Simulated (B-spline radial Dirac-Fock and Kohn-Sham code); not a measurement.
## Characteristic X-ray lines: Bk⁶⁺

System: Bk⁶⁺, configuration 1s2 2s2 2p6 3s2 3p6 3d10 4s2 4p6 4d10 4f14 5s2 5p6 5d10 5f5 6s2 6p6.

These are calculated numbers from a radial atomic solver; the model is Dirac-Fock (average of configuration) total-energy differences with a finite nucleus, the Breit interaction including its frequency dependence, and self-energy and vacuum-polarisation corrections. A line energy is the difference of two single-hole energies; the list is a selection of electric-dipole transitions between resolved j subshells. No correlation.

```
 line  energy (eV)  wavelength (Å)
 K-P3     131547.7        0.094250
 K-P2     131531.0        0.094262
 K-O3     131299.9        0.094428
 K-O2     131221.3        0.094485
 K-N3     130292.5        0.095158
 K-N2     129978.6        0.095388
 K-M3     126561.2        0.097964
 K-M2     125398.8        0.098872
 K-L3     112113.3         0.11059
 K-L2     107177.6         0.11568
L1-P3      25266.3         0.49071
L1-P2      25249.7         0.49103
```
